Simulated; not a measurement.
Compare A (`CB([SiH3])BS`) with its isomer B (`BS[SiH2]BC`).

Program: an electronic-structure code. Geometries: PBE0-D4/def2-TZVP. ΔE: electronic, gas phase. CCSD(T)/CBS adds triple-zeta CCSD(T) − MP2 to the extrapolated MP2 energy (def2 sets, frozen cores). DFT in def2-TZVPP. B3LYP here is the variant with VWN-RPA as its local correlation; programs differ in this. Each species was taken in one conformer, which may not be the lowest.

A:

```xyz
13

C     0.546   -1.345    0.901
B     0.129    0.023    0.273
Si    0.987    0.570   -1.481
B    -0.991    1.045    0.921
S    -2.741    0.932    0.630
H    -0.184   -2.055    0.476
H     0.435   -1.413    1.986
H     1.528   -1.721    0.604
H     1.290   -0.614   -2.338
H     2.290    1.217   -1.138
H     0.199    1.540   -2.290
H    -0.700    1.980    1.612
H    -2.787   -0.160   -0.155
```

B:

Z-matrix (Å, degrees):
```
Si
S 1 2.180
B 1 2.008 2 100.3
H 1 1.487 2 105.5 3 120.2
H 1 1.487 2 108.4 3 -123.4
B 2 1.772 1 101.0 3 73.7
C 3 1.549 1 124.1 2 -98.7
H 3 1.200 1 116.4 2 79.1
H 6 1.193 2 116.7 1 -179.2
H 6 1.194 2 121.7 1 1.2
H 7 1.091 3 116.3 1 15.9
H 7 1.092 3 114.5 1 146.4
H 7 1.105 3 102.9 1 -99.8
```

Q: Which is lower in electronic energy at CCSD(T)/CBS, and by how much? (Best estimate.)

A: the program gave: B, by 52.4 kJ/mol.

Q: Give E(B) − E(A) in kJ/mol with PBE-D4, B3LYP-D4, ωB97M-V, MP2/def2-TZVPP, B2PLYP, HF/def2-TZVPP, PBE0-D4. (An estimate is asked.)

A: Computed: PBE-D4 -39.9, B3LYP-D4 -46.6, ωB97M-V -50.7, MP2/def2-TZVPP -57.7, B2PLYP -49.9, HF/def2-TZVPP -56.8, PBE0-D4 -44.3. None reverses the order clearly.

Largest T1 diagnostic: 0.014.

From PBE to PBE0 (25 % exact exchange), in def2-TZVPP and without D4, E(B) − E(A) moves by −4.7 kJ/mol.

Wall-clock times of runs on species here (13 atoms): PBE-D4/def2-TZVPP single point (2 runs), 3.3 to 5.5 s each; PBE0-D4/def2-TZVPP single point (2 runs), 4.1 to 6.5 s each; B3LYP-D4/def2-TZVPP single point (2 runs), 7 to 11 s each; wB97M-V/def2-TZVPP single point (2 runs), 16 to 24 s each; PBE0-D4/def2-TZVP relaxation (2 runs), 2 min each; CCSD(T)/def2-TZVPP single point (2 runs), 3.4 to 5.5 min each. They ran on 4 threads of Arm Neoverse N1 or Arm Neoverse V1. The hosts were shared, and the program was a development build.
